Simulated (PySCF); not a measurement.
# La(III) with different ligands

Computed with PySCF 2.14.0, PBE0, def2-SVP on the ligands, density fitting, scalar-relativistic core potentials, no spin-orbit coupling, vacuum. The metal has lcecp-1-SVP with ECP46. Each complex is relaxed within the symmetry of a template of the same shape. Distances are means of the shortest metal–ligand contacts, charges and spins Mulliken's; removal energies are rigid, with the ligand's formal charge and no counterpoise, so too large; for an anion taken off a cation in vacuum most of it is the attraction of opposite charges, and multiply charged cations can part far more cheaply with an electron moved from ligand to metal. lcecp potentials hold a fixed number of 4f electrons in the core, out of states, spins and gaps. Ligands: NCS thiocyanate bound by N.

```csv
complex,point group,M–first ligand (Å),charge on M (e),removal of one first-named ligand (eV),"strongest infrared band, degenerate modes summed (cm⁻¹)",unstable modes (below −25 cm⁻¹)
[La(NCS)2]+,C2v,2.198,1.53,12.31,2000,0
[La(SH)2]+,C2v,2.608,1.18,13.76,356,0
[LaF2]+,C2v,2.039,1.74,16.87,632,0
[La(OCH3)2]+,C2v,2.068,1.50,15.54,–,2 (soft)
[La(BH4)2]+,C2,2.259,1.15,13.05,2207,0
```

(1) A further member has point group C2v, M–first ligand (Å) 2.378, charge on M (e) 1.67, removal of one first-named ligand (eV) 12.94, strongest infrared band, degenerate modes summed (cm⁻¹) 2264, unstable modes (below −25 cm⁻¹) 0. Which complex is it?

Members with unstable modes aren't minima as they stand: saddle points kept by symmetry or, where the modes are soft, flat surfaces and noise. One start shape was tried for each, so a minimum needn't be the lowest isomer.

Answers

(1) [La(CN)2]+. Other answers can fit too; this one was computed.

Run times: 24 timed runs behind this (inputs of 3 to 11 atoms) needed 0.3 s to 2.2 min of wall time each (median 19 s), on 2 threads of Arm Neoverse V1 or Arm Neoverse V2. The hosts were shared with other jobs, which can slow a run.
